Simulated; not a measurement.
Coulomb parameter of the 5f shell of the nobelium ion No+ in the model configuration [Rn] 5f12.5 6d1.5 7s1, as a second difference U = [E(n + 1) + E(n - 1) - 2 E(n)] / (1)^2 with all orbitals relaxed. "Bare": the charge of the atom changes with n. "Screened": the 6d shell takes up the change at fixed total charge, which measures U(5f,5f) + U(6d,6d) - 2 U(5f,6d). Method: scalar-relativistic Kohn-Sham, PBE, spin-unpolarised, spherical densities, point nucleus; computed with a radial shooting solver on a logarithmic mesh with Libxc functionals. Estimate both.

Answer. U(bare) = 13.597 eV, U(screened by 6d) = 3.711 eV, against the Slater integral F0(5f,5f) = 24.778 eV with frozen orbitals.

Run times: 5 timed runs behind this took 0.2 to 0.22 s of wall time each (median 0.2 s), on one thread (processor not recorded).
